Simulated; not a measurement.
Two structures of C8H8O3Si, closed shell, reached by relaxing down either side of one saddle point (PBE0-D4/def2-TZVP). Energies are electronic, without zero-point energy. Computed with an electronic-structure code (basis: def2-TZVPP and def2-QZVPP); correlated methods freeze the cores. Extrapolation: Hartree–Fock as exp(−7.88 √X), correlation as X^−2.97. First:

```
atom    x (Å)    y (Å)    z (Å)
  C1  -1.5175   0.1530  -1.2821
  C2  -0.6523   1.1778  -1.1847
  C3   0.7757   0.8666  -1.3641
  C4   1.0948  -0.4163  -1.6103
 Si5  -0.5114  -1.3542  -1.7138
  C6  -0.5826  -0.5605   1.7904
  C7   0.7051  -0.8440   1.6280
  C8   1.4670   0.4214   1.7160
  O9   2.6368   0.6151   1.6528
 O10   0.5593   1.4421   1.9155
 C11  -0.7081   0.9003   1.9903
 O12  -1.6713   1.5635   2.1961
 H13  -2.5847   0.2861  -1.1609
 H14  -0.9560   2.1983  -0.9677
 H15   1.5128   1.6602  -1.2780
 H16   2.1181  -0.7388  -1.7517
 H17  -0.7955  -1.8698  -3.0800
 H18  -0.6388  -2.4890  -0.7585
 H19  -1.4395  -1.2167   1.7971
 H20   1.1885  -1.7952   1.4657
```

Second:

```
atom    x (Å)    y (Å)    z (Å)
  C1  -1.3509  -0.0146  -0.4803
  C2  -0.5834   1.1238  -1.0990
  C3   0.7153   0.8396  -1.2627
  C4   1.0691  -0.5442  -0.7855
 Si5  -0.4898  -1.3917  -1.4692
  C6  -0.7396  -0.2973   0.9217
  C7   0.7472  -0.6226   0.7342
  C8   1.4642   0.4488   1.5210
  O9   2.6314   0.6116   1.6570
 O10   0.5484   1.2962   2.0998
 C11  -0.7434   0.9317   1.7995
 O12  -1.6715   1.5528   2.1997
 H13  -2.4295   0.1096  -0.4546
 H14  -1.0441   2.0715  -1.3486
 H15   1.4515   1.5255  -1.6632
 H16   2.0755  -0.8762  -1.0227
 H17  -0.6563  -1.3045  -2.9388
 H18  -0.7326  -2.7824  -0.9809
 H19  -1.2985  -1.0833   1.4335
 H20   1.0373  -1.5942   1.1390
```

Question: Which bonds change from the first to the second?

Answer: C₄H₂O₃ (O=C1C=CC(=O)O1) + C₄H₆Si (C1=C[SiH2]C=C1) → C₈H₈O₃Si (O=C1OC(=O)C2C3C=CC([SiH2]3)C12); bonds formed: C1–C6, C4–C7.

Question: Give the saddle point's structure and its height above each. (Judge from chemistry; the value comes from the calculation.)

Answer: By the calculation: 54.6 kJ/mol above the first and 167.8 kJ/mol above the second (CCSD(T) at an estimated basis limit (MP2 extrapolated from triple and quadruple zeta, plus CCSD(T) − MP2 in triple zeta)).
```csv
atom,x (Å),y (Å),z (Å)
C1,-1.4261,0.1015,-0.8167
C2,-0.6080,1.1823,-1.1057
C3,0.7589,0.8833,-1.2780
C4,1.1031,-0.4516,-1.1352
Si5,-0.4817,-1.3933,-1.4025
C6,-0.6624,-0.4812,1.2396
C7,0.6789,-0.7749,1.0702
C8,1.4441,0.4100,1.4912
O9,2.6165,0.5774,1.6048
O10,0.5334,1.4124,1.7762
C11,-0.7482,0.8899,1.7679
O12,-1.6840,1.5188,2.1475
H13,-2.4857,0.2382,-0.6404
H14,-0.9565,2.2095,-1.0716
H15,1.4961,1.6730,-1.3808
H16,2.1337,-0.7721,-1.2222
H17,-0.7170,-1.6351,-2.8518
H18,-0.6640,-2.6588,-0.6512
H19,-1.4710,-1.1787,1.3938
H20,1.1400,-1.7504,1.0647
```

T1 diagnostic: at most 0.016. The restricted Hartree–Fock reference is unstable towards an unrestricted one at one or more of these structures.

For scale, one of the runs: CCSD(T)/def2-TZVPP, 495 basis functions, launched by `dft run in.yaml --threads 4 --pin off --events-out ev --progress --plain --max-ram 66560MiB --backend cuda --devices 0, --max-vram 37GiB`. Time: 66 s of wall clock on 4 CPU threads of an AMD EPYC 7R13 and a share of one NVIDIA H100; the host was shared. Peak host memory: 2.8 GiB.
